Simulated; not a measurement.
Reactions of `[AlH2][O][SiH3]`.

Computed with an electronic-structure code on PBE0-D4/def2-TZVP structures; ΔE is electronic, products minus reactants. CCSD(T)/CBS adds triple-zeta CCSD(T) − MP2 to the extrapolated MP2 energy (def2 sets, frozen cores). This one scheme is used for every species. Functionals use def2-TZVPP. One conformer a species, not always the lowest. Close contacts that the SMILES don't draw, and that count in the energies: Al···F 2.08 Å in `C=C(F)[SiH2][O][AlH2]`.

| reaction | CCSD/CBS(def2) (kJ/mol) | MP2/CBS(def2) (kJ/mol) | B2PLYP (kJ/mol) | CCSD(T)/CBS(def2) (kJ/mol) |
| --- | --- | --- | --- | --- |
| `[AlH2][O][SiH3]` + `C=CNC` → `C[NH][AlH][O][SiH3]` + `C=C` | -133 | -132 | -125 | -132 |
| `[AlH2][O][SiH3]` + `C[C@H](F)[Si@H](F)Cl` → `[CH3][AlH][O][SiH3]` + `FC[SiH](F)Cl` | -33 | -35 | -35 | -33 |
| `[AlH2][O][SiH3]` + `SCCS` → `[AlH2][O][SiH2]S` + `CCS` | -118 | -119 | -118 | -118 |
| `[AlH2][O][SiH3]` + `BN([SiH3])[SiH2]C` → `C[SiH2][AlH][O][SiH3]` + `BN[SiH3]` | 49 | 58 | 46 | 48 |
| `[AlH2][O][SiH3]` + `C=C(F)[SiH](O)O` → `C=C(F)[SiH2][O][AlH2]` + `O[SiH2]O` | -19 | -21 | -15 | -22 |
| `[AlH2][O][SiH3]` + `CB(F)O[SiH3]` → `[SiH3][O][AlH][O][SiH3]` + `CBF` | -23 | -26 | -23 | -22 |
| `[AlH2][O][SiH3]` + `CCOC` → `CO[CH2][AlH2]` + `CO[SiH3]` | 257 | 262 | 254 | 254 |
| `[AlH2][O][SiH3]` + `[CH2]1[NH][AlH]1` → `[SiH3][N]1[CH2][AlH]1` + `[OH][AlH2]` | 40 | 34 | 39 | 37 |
| `[AlH2][O][SiH3]` + `OC1=CC1` → `[SiH3]OC1=CC1` + `[OH][AlH2]` | 26 | 23 | 26 | 24 |
| `[AlH2][O][SiH3]` + `OBN[SiH3]` → `OBN([SiH3])[SiH3]` + `[OH][AlH2]` | 63 | 57 | 67 | 58 |

Largest T1 diagnostic: 0.015, for `[CH2]1[NH][AlH]1`.

Wall times of runs on species here (5 to 15 atoms): PBE0-D4/def2-TZVPP single point (29 runs), 0.5 to 7 s each on 2 to 4 threads, plus one NVIDIA H100 GPU for one of the runs; PBE0-D4/def2-TZVP vibrational analysis (21 runs), 12 s to 5.2 min each on 2 to 4 threads, plus one NVIDIA H100 GPU for one of the runs. They ran on various AMD EPYC, Arm Neoverse and Intel Xeon processors (where recorded). Some hosts and some GPUs were shared, so the times are rough. The program was a development build.
